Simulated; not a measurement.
Reactions of CH$_{6}$ClNSi$_{2}$ (`C=N[SiH]([SiH3])Cl`).

Gas-phase electronic energies from the program, PBE0-D4/def2-TZVP geometries. CCSD(T)/CBS is the MP2 limit (def2-TZVPP, def2-QZVPP) plus CCSD(T) − MP2 in def2-TZVPP, frozen cores. This one scheme is used for every species, atoms too. Functionals use def2-TZVPP. No spin–orbit coupling; open shells (•) take unrestricted orbitals. Spin–orbit coupling would lower the free atoms: a little for C, Cl, Si. Each species was taken in one conformer, which may not be the lowest.

| reaction | MP2/CBS(def2) (kJ/mol) | CCSD/CBS(def2) (kJ/mol) | ωB97M-V (kJ/mol) | PBE0-D4 (kJ/mol) | CCSD(T)/CBS(def2) (kJ/mol) |
| --- | --- | --- | --- | --- | --- |
| `C=N[SiH]([SiH3])Cl` → C• + Cl• + 6 H• + N• + 2 Si• | 3748 | 3657 | 3726 | 3703 | 3714 |
| `C=N[SiH]([SiH3])Cl` + CH₃NH₂ → `CN[SiH]([SiH3])Cl` + `C=N` | -13 | -15 | -15 | -13 | -15 |
| `C=N[SiH]([SiH3])Cl` + H₂O → `O[SiH]([SiH3])Cl` + `C=N` | -40 | -47 | -48 | -41 | -44 |
| `C=N[SiH]([SiH3])Cl` + `CNC` → `CN(C)[SiH]([SiH3])Cl` + `C=N` | -16 | -15 | -15 | -13 | -17 |
| `C=N[SiH]([SiH3])Cl` + CH₃OH → `CO[SiH]([SiH3])Cl` + `C=N` | -50 | -54 | -53 | -46 | -53 |
| `C=N[SiH]([SiH3])Cl` + `B1C[SiH2]C1` → `[SiH3][SiH]1CBC1` + `C=N[SiH2]Cl` | -5 | -4 | -3 | -4 | -5 |
| `C=N[SiH]([SiH3])Cl` + NH₃ → `N[SiH]([SiH3])Cl` + `C=N` | -5 | -10 | -10 | -7 | -9 |
| `C=N[SiH]([SiH3])Cl` + NH₃ → `C=N[SiH](N)Cl` + SiH₄ | -70 | -66 | -70 | -51 | -64 |
| `C=N[SiH]([SiH3])Cl` + H₂ → `[SiH3][SiH2]Cl` + `C=N` | 43 | 27 | 32 | 31 | 32 |

Largest T1 diagnostic: 0.013, for `[SiH3][SiH]1CBC1`.

Wall-clock times of runs on species here (2 to 16 atoms): PBE0-D4/def2-TZVPP single point (19 runs), 0.05 to 10 s each; wB97M-V/def2-TZVPP single point (19 runs), 0.15 to 25 s each; PBE0-D4/def2-TZVP relaxation (19 runs), 0.15 s to 1.7 min each; CCSD(T)/def2-TZVPP single point (19 runs), 0.1 s to 17 min each. They ran on 2 to 8 threads of various AMD EPYC, Arm Neoverse and Intel Xeon processors (where recorded). Some hosts were shared, and the program was a development build.
